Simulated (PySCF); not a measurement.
PySCF input file for Al(H)2(Cl)(MeCN) (C2H5AlClN), SMILES N#CC.[Cl][AlH2] (of its parts, which are bonded in the computed structure), neutral, multiplicity 1, PBE/pcSseg-1. The structure is a stationary point at B3LYP-D3(BJ)/def2-SVP. The structure was generated by enumeration; whether it is a known compound was not checked.

```python
import numpy as np
from pyscf import gto, scf, dft
from pyscf.prop.nmr import rks as nmr

mol = gto.M(
    atom='''
    Al    1.05974281   -1.00920332   -0.09442611
    H     1.56682277   -1.45864178    1.34098207
    H     2.08833372   -0.66721027   -1.25398097
    Cl   -0.80259604   -1.88608520   -0.73612229
    C    -0.62499889    3.20832656    0.85170252
    C    -0.06170023    1.90122880    0.56703434
    N     0.37776957    0.86075925    0.33856409
    H    -1.71244990    3.18428034    0.68425896
    H    -0.17338161    3.96161015    0.18883453
    H    -0.42604096    3.48040646    1.89915418
    ''',
    basis='pcSseg-1',
    charge=0,
    spin=0,
    max_memory=1600,
    verbose=3,
)
mf = dft.RKS(mol, xc='pbe')
mf.grids.level = 3
mf.conv_tol = 1e-10
mf.max_cycle = 100
mf.kernel()
n = nmr.NMR(mf)
n.verbose = 2
n.max_cycle_cphf = 60
sigma = n.kernel()
print('atom   isotropic/ppm   span/ppm')
for i, s in enumerate(sigma):
    w = np.linalg.eigvalsh((s + s.T) / 2)
    print(f'{mol.atom_symbol(i):2s}{i + 1:3d} {w.mean():14.3f} {w[2] - w[0]:11.3f}')
```

Log of the run:

```
converged SCF energy = -836.131525625569
atom   isotropic/ppm   span/ppm
Al  1        424.199      93.131
H   2         26.968       7.946
H   3         26.968       7.945
Cl  4        976.713     167.067
C   5        178.205      28.073
C   6         56.714     300.525
N   7         23.233     448.375
H   8         28.826      10.997
H   9         28.933      11.262
H  10         28.938      11.275
```

The calculation finished and met its thresholds.
